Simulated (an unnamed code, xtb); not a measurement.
# Relative energy of two isomers of C4H6BNO2

We compare X, `Bc1cnc(OC)o1`, a singlet, with Y, `Bc1nc(OC)co1`, a singlet. Both are isolated molecules in the gas phase, relaxed with B3LYP/def2-SVP; the shapes shown needn't be the lowest conformers.

X (Å):

| atom | x (Å) | y (Å) | z (Å) |
| --- | --- | --- | --- |
| C | -1.3826 | -0.6276 | 1.5452 |
| C | -1.8230 | -0.1078 | 0.3391 |
| C | -1.1866 | -2.0624 | -0.0727 |
| C | -1.1047 | -3.3652 | -2.0086 |
| B | -1.2996 | -0.0716 | 2.9436 |
| N | -1.6983 | -1.0119 | -0.6745 |
| O | -0.8694 | -3.2189 | -0.6047 |
| O | -0.9659 | -1.9358 | 1.2246 |
| H | -1.6803 | 1.0588 | 3.1210 |
| H | -0.8693 | -0.7275 | 3.8567 |
| H | -2.2261 | 0.8916 | 0.1729 |
| H | -0.7825 | -4.3821 | -2.2616 |
| H | -2.1723 | -3.2310 | -2.2376 |
| H | -0.5236 | -2.6241 | -2.5772 |

Y (Å):

```yaml
atoms:
  - { symbol: C, position_ang: [-3.3432, -0.5087, -0.5942] }
  - { symbol: C, position_ang: [-1.2162, -0.2523, -0.5202] }
  - { symbol: C, position_ang: [0.4672, -1.8487, -0.8912] }
  - { symbol: C, position_ang: [-1.7909, 0.9758, -0.2306] }
  - { symbol: B, position_ang: [-4.7762, -1.0216, -0.7253] }
  - { symbol: N, position_ang: [-2.1954, -1.1562, -0.7418] }
  - { symbol: O, position_ang: [0.0920, -0.5127, -0.5745] }
  - { symbol: O, position_ang: [-3.1188, 0.8116, -0.2778] }
  - { symbol: H, position_ang: [-5.6953, -0.2653, -0.5507] }
  - { symbol: H, position_ang: [-4.9557, -2.1770, -1.0019] }
  - { symbol: H, position_ang: [0.0878, -2.1453, -1.8821] }
  - { symbol: H, position_ang: [0.0786, -2.5596, -0.1446] }
  - { symbol: H, position_ang: [1.5645, -1.8651, -0.8893] }
  - { symbol: H, position_ang: [-1.3908, 1.9572, 0.0061] }
```

Energies in hartree; the thermal terms are from GFN2-xTB frequencies at re-optimised GFN2-xTB minima (ideal gas, soft modes damped towards free rotors, one conformer each, 298.15 K, 1 atm) and include the zero-point energy:

|  | X | Y |
| --- | --- | --- |
| E, CCSD(T)/def2-SVP | −384.714274 | −384.696735 |
| E, MP2/def2-SVP | −384.623776 | −384.608636 |
| E, MP2/def2-TZVPP | −385.336043 | −385.321080 |
| zero-point energy | 0.099111 | 0.098552 |
| H(298 K) − E | 0.108006 | 0.107475 |
| G(298 K) − E | 0.066773 | 0.066225 |

Correct the CCSD(T) difference for the basis set by the MP2 change, then work out ΔE, ΔE₀, ΔH and ΔG for X → Y in kJ/mol (1 Eh = 2625.50 kJ/mol) and the equilibrium ratio [Y]/[X].

1. Differences Y − X: CCSD(T) +0.017539, MP2 in the small set +0.015140, MP2 in the large set +0.014963 Eh.
2. ΔE = +0.017539 + (+0.014963 − (+0.015140)) = +0.017362 Eh = +45.58 kJ/mol.
3. ΔE₀ = ΔE + ΔZPE = +0.017362 + (−0.000559) Eh = +44.12 kJ/mol.
4. ΔH = ΔE + (−0.000531) Eh = +44.19 kJ/mol.
5. ΔG = ΔE + (−0.000548) Eh = +44.15 kJ/mol, so ΔS = (ΔH − ΔG)/T = +0.1 J/(mol K).
6. kT = 0.9442 mEh, so K = [Y]/[X] = exp(−ΔG/kT) = exp(−17.81) ≈ 1.8 × 10^−8.

Structure X is favoured at this temperature. An error of 4 kJ/mol in ΔG would change K by a factor of 5. Mirror images and further conformers aren't counted.

As drawn, both hold the same kinds of bond in the same numbers.

Other levels gave ΔE = +30.6 (GFN2-xTB); +37.1 (HF/STO-3G, GFN2-xTB geometries); +43.0 (r2SCAN-D4/def2-SVP, GFN2-xTB geometries); +43.7 (B3LYP/def2-SVP); +72.5 (HF/def2-SVP); +39.8 (MP2/def2-SVP); +46.0 (CCSD(T)/def2-SVP) kJ/mol. The correlated steps freeze 8 core orbitals. Programs: unnamed code, xtb 6.7.1.

Wall time of the runs with 14 atoms in the input: unnamed code (10 runs), 0.28 to 69 s each. They ran on 2 threads of Arm Neoverse V2. Each time covers all that its run computed. The hosts were shared, and the unnamed code was a development build.
